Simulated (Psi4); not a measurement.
C$_{4}$H$_{5}$F, singlet, at a GFN2-xTB geometry. Base run: Psi4 1.11 with B3LYP/def2-SV(P).

The Psi4 input:
```
memory 2 GB

molecule mol {
0 1
  F    -1.487464    0.670868    0.469145
  C    -0.528210    0.183788   -0.384197
  C     0.854254    0.762915   -0.238220
  C     1.400110   -0.410091    0.069947
  C     0.099990   -1.168020    0.041600
  H    -0.960660    0.212532   -1.389050
  H     1.217321    1.765228   -0.360652
  H     2.403477   -0.741253    0.262912
  H     0.019871   -1.975952   -0.683825
  H    -0.249691   -1.509923    1.013521
}

set basis def2-sv(p)
set reference rks

energy('b3lyp')
print_variables()
```

The job was repeated with other settings on one machine. Differences are taken from the largest basis of the def2 family in the series, which isn't the basis-set limit (def2-TZVPP: -255.317259 Eh). The cheapest run took about 14 core-seconds (a rough figure).

```json
[
 {"setting": "def2-SV(P)", "basis functions": "80", "cost, times the cheapest (rough)": "1", "difference in total energy (mEh)": "311.03"},
 {"setting": "def2-SVP", "basis functions": "95", "cost, times the cheapest (rough)": "1", "difference in total energy (mEh)": "299.50"},
 {"setting": "def2-TZVP", "basis functions": "185", "cost, times the cheapest (rough)": "2", "difference in total energy (mEh)": "2.04"},
 {"setting": "def2-TZVPP", "basis functions": "225", "cost, times the cheapest (rough)": "3", "difference in total energy (mEh)": "reference"}
]
```

Times come from a shared machine, hold the start-up and are rough. Total energies converge more slowly with the basis than energy differences do.
